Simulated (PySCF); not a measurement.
A PySCF script (with the pyscf-properties extension) for the NMR shieldings of `O=[C](O)[GeH]1[CH2]C[CH2]1`, C4H8GeO2, on a GFN2-xTB geometry:

```python
import basis_set_exchange as bse
import numpy as np
from pyscf import gto, dft
from pyscf.prop import nmr

atoms = """
O     2.178559    0.190727    1.463221
C     2.082659    0.286094    0.272937
O     3.111730    0.534342   -0.533701
Ge    0.406243    0.105868   -0.805921
C    -1.198227    1.033497   -0.049530
C    -1.614744   -0.280052    0.636699
C    -0.848883   -1.327586   -0.191386
H     3.943757    0.625110   -0.033240
H     0.789913    0.258871   -2.277179
H    -1.901409    1.316831   -0.830751
H    -1.078846    1.875538    0.627681
H    -2.693057   -0.441179    0.657153
H    -1.250629   -0.288772    1.663247
H    -0.475501   -2.168563    0.387530
H    -1.455979   -1.712735   -1.008673
"""
names = dict.fromkeys(["O", "C", "Ge", "H"], "pcSseg-1")
basis = {el: gto.basis.parse(bse.get_basis(n, elements=[el], fmt="nwchem")) for el, n in names.items()}
mol = gto.M(atom=atoms, basis=basis, charge=0, verbose=0)
mf = dft.RKS(mol, xc="PBE0")
mf.grids.level = 2
mf.grids.alignment = dft.numint.BLKSIZE   # the property module wants whole blocks of grid points
mf.conv_tol = 1e-9
mf.kernel()

calc = nmr.RKS(mf)   # GIAO
C = mf.mo_coeff
Co = C[:, mf.mo_occ > 0]
resp = mf.gen_response(singlet=True, hermi=2)
def vind(x):   # induced exchange potential for any number of trial vectors
    d = np.einsum("pi,xij,qj->xpq", C, 2 * x.reshape(-1, C.shape[1], Co.shape[1]), Co, optimize=True)
    return np.einsum("xpq,pi,qj->xij", resp(d - d.transpose(0, 2, 1)), C, Co, optimize=True).ravel()
mo1, _ = nmr.rhf.solve_mo1(calc, with_cphf=vind)
sigma = calc.kernel(mo1)
for i, s in enumerate(sigma):   # ppm
    print("%2d %-2s %9.2f" % (i, mol.atom_pure_symbol(i), np.trace(s) / 3))
```

Task: What does it print?

Result: 
```
 0 O    -150.92
 1 C       3.55
 2 O      99.36
 3 Ge   1397.62
 4 C     162.38
 5 C     159.88
 6 C     162.46
 7 H      25.08
 8 H      25.92
 9 H      29.60
10 H      29.74
11 H      29.56
12 H      28.94
13 H      29.72
14 H      29.60
```

These numbers come from an equivalent density-fitted implementation of the same equations, which agrees with the script to about 0.01 ppm for H and up to a few tenths of a ppm for heavy atoms, so last digits may differ.

Relativistic effects, spin–orbit coupling among them, are left out; they matter for Ge and for the light atoms bonded to it.

Size and cost of the density-fitted run: 183 basis functions, 53 s wall time on 1 thread of an Arm Neoverse N1, shared host; peak memory 0.97 GiB.
